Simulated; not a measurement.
Results of a calculation; reference values are marked as such.
All-electron atom: Es in [Rn] 5f11 7s1 7d1 (not the ground configuration). Level of theory: Dirac Kohn-Sham, BLYP, spin-unpolarised, spherical densities, point nucleus; open shells fill j = l - 1/2 first (a radial shooting solver on a logarithmic mesh with Libxc functionals).

Unscreened Slater integrals over Kohn-Sham orbitals (cm^-1). Large and small components are both included.

F0(7d3/2,7d3/2): 16108
F2(7d3/2,7d3/2): 9135.5
F0(7d3/2,7s1/2): 20147
G2(7d3/2,7s1/2): 447.25
F0(7d3/2,5f7/2): 21002
F2(7d3/2,5f7/2): 1101.2
G3(7d3/2,5f7/2): 351.47
G5(7d3/2,5f7/2): 264.77
F0(7d3/2,5f5/2): 21018
F2(7d3/2,5f5/2): 1052.0
G1(7d3/2,5f5/2): 426.15
G3(7d3/2,5f5/2): 327.58
F0(7s1/2,7s1/2): 55821
F0(7s1/2,5f7/2): 70545
G3(7s1/2,5f7/2): 4276.6
F0(7s1/2,5f5/2): 70791
G3(7s1/2,5f5/2): 3882.9
F0(5f7/2,5f7/2): 170450
F2(5f7/2,5f7/2): 82611
F4(5f7/2,5f7/2): 53406
F6(5f7/2,5f7/2): 39041
F0(5f7/2,5f5/2): 173730
F2(5f7/2,5f5/2): 84411
F4(5f7/2,5f5/2): 54642
G2(5f7/2,5f5/2): 84270
G4(5f7/2,5f5/2): 54570
G6(5f7/2,5f5/2): 39922
F0(5f5/2,5f5/2): 177170
F2(5f5/2,5f5/2): 86390
F4(5f5/2,5f5/2): 56019

Cost: the run behind this took 0.6 s (wall time) on one thread (processor not recorded).
